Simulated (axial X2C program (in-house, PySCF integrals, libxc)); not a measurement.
## Excited states of InAt by EOM-EE-CCSD

Computed with an in-house all-electron X2C program for linear molecules (integrals from PySCF): two-component X2C with atomic mean-field Coulomb and Gaunt terms, Gaussian nuclei, basis At dyall-acv3z, In dyall-acv3z with contracted cores.

R = 2.879 Å (near the PBE0 minimum at charge 0 of the determinant lowest at the starting distance; the state shown can have its own minimum elsewhere).

Hartree–Fock spinors of InAt (one of each Kramers pair; a window near the gap, which can cut inner shells):

| ω | occupied | ε (eV) | character |
| --- | --- | --- | --- |
| 3/2 | yes | -27.92 | 100% In d |
| 1/2 | yes | -24.70 | 80% At s, 8% In d, 6% In p |
| 1/2 | yes | -12.89 | 58% At p, 34% In s, 3% At d |
| 1/2 | yes | -10.72 | 60% At p, 28% In s, 4% In p |
| 3/2 | yes | -8.15 | 84% At p, 6% In p, 6% In d |
| 1/2 | yes | -7.83 | 52% At p, 26% In p, 15% In s |
| 1/2 | no | 0.09 | 83% In p, 6% At d, 5% At p |
| 3/2 | no | 0.20 | 83% In p, 6% In d, 5% At d |
| 1/2 | no | 0.47 | 74% In p, 23% In s |
| 1/2 | no | 0.73 | 66% In s, 22% In p, 5% At p |
| 1/2 | no | 0.85 | 92% In p, 4% At d, 2% In s |
| 3/2 | no | 0.90 | 92% In p, 5% At d |

Vertical excitation energies from the closed-shell determinant state of InAt:

```tsv
Ω	excitation (eV)	cm⁻¹	hole of the leading pair	particle of the leading pair	weight of the pair (for Ω = 0 its time-reversed partner can hold as much again)	singles weight
0⁻	2.631	21216	33% In sσ, 25% At pσ, 25% In pσ	83% In pπ, 8% At dπ	0.47	0.96
0⁺	2.689	21684	35% In sσ, 25% In pσ, 25% At pσ	83% In pπ, 8% At dπ	0.47	0.95
1	2.741	22109	30% In sσ, 27% At pσ, 25% In pσ	82% In pπ, 9% At dπ	0.61	0.95
2	2.898	23376	32% In sσ, 26% At pσ, 25% In pσ	79% In pπ, 9% At dπ	0.95	0.95
1	3.409	27495	34% At pσ, 24% In pσ, 20% At pπ	76% In pπ, 12% At dπ, 6% At pπ	0.44	0.92
1	3.548	28615	84% At pπ, 6% In pπ	78% In pπ, 12% At dπ	0.67	0.91
2	3.583	28897	84% At pπ, 6% In pπ	78% In pπ, 12% At dπ	0.90	0.91
0⁻	3.701	29848	84% At pπ, 6% In pπ	74% In pπ, 15% At dπ, 7% At pπ	0.45	0.92
3	3.726	30056	84% At pπ, 6% In pπ	74% In pπ, 15% At dπ, 7% At pπ	0.91	0.91
```

This point took 29 s on 1 thread of Intel(R) Xeon(R) 6975P-C (Granite Rapids) (shared host).

Reference electrons by ω block (each with its −ω partner): 1/2: 39, 3/2: 20, 5/2: 7, 7/2: 1. 10 electrons of InAt correlated (inner shells frozen), 88 natural virtual spinors (a truncated set); levels can be off by some tenths of an eV. Roots sought by Ω: (0: 5, 1: 4, 2: 3, 3: 1); the list ends where they run out and leaves out roots under 60 % singles weight. The solver can skip a root, and states that need a further excitation, which the method places far too high, are missing though they may lie low or lowest. T1 of the reference 0.014 (Lee–Taylor). Number of frozen shells: At 5 s, 4 p, 3 d, 1 f; In 4 s, 3 p, 2 d.
